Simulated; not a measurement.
Reaction (substitution at a C–C bond): `CCCC(=O)CC` + NH₃ → `CCN` + `CCC(C)=O`

Computed with an electronic-structure code on PBE0-D4/def2-TZVP structures; ΔE is electronic, products minus reactants. CBS: MP2 limit from def2 TZ/QZ plus the TZ coupled-cluster correction, frozen cores. This one scheme is used for every species. DFT in def2-TZVPP. HSE06 is defined as in plane-wave codes. Each species was taken in one conformer, which may not be the lowest.

```tsv
level	ΔE (eV)
PBE0-D4	0.29
r2SCANh-D4	0.29
ωB97X-V	0.29
HSE06	0.23
BHLYP	0.21
HF/def2-SVP	0.12
CCSD/def2-SVP	0.25
MP2/def2-TZVPP	0.38
```

What does CCSD(T)/CBS give? (Best estimate.)

The calculation gave: +0.35 eV. The listed levels differ from it by -0.06, -0.06, -0.06, -0.12, -0.14, -0.23, -0.10, 0.03 eV.

Largest T1 diagnostic among the species: 0.013.

At CCSD(T), def2-SVP lies −0.08 eV from the extrapolated value and def2-TZVPP −0.01 eV. In def2-TZVPP, CCSD(T) changes the Hartree–Fock value by +0.16 eV (the triples alone add +0.02 eV) and MP2 changes it by +0.21 eV.

CCSD(T)/CBS has its own doubt, a few kJ/mol and more with outer-core shells, so smaller differences from it don't rank the levels.

Wall-clock times of runs on species here: PBE0-D4/def2-TZVP vibrational analysis (3 runs), 7.5 s to 2.9 min each. They ran on 2 to 4 threads of AMD EPYC 7R13 or Intel Xeon at 2.8 GHz (where recorded). Some shared hosts; development build.
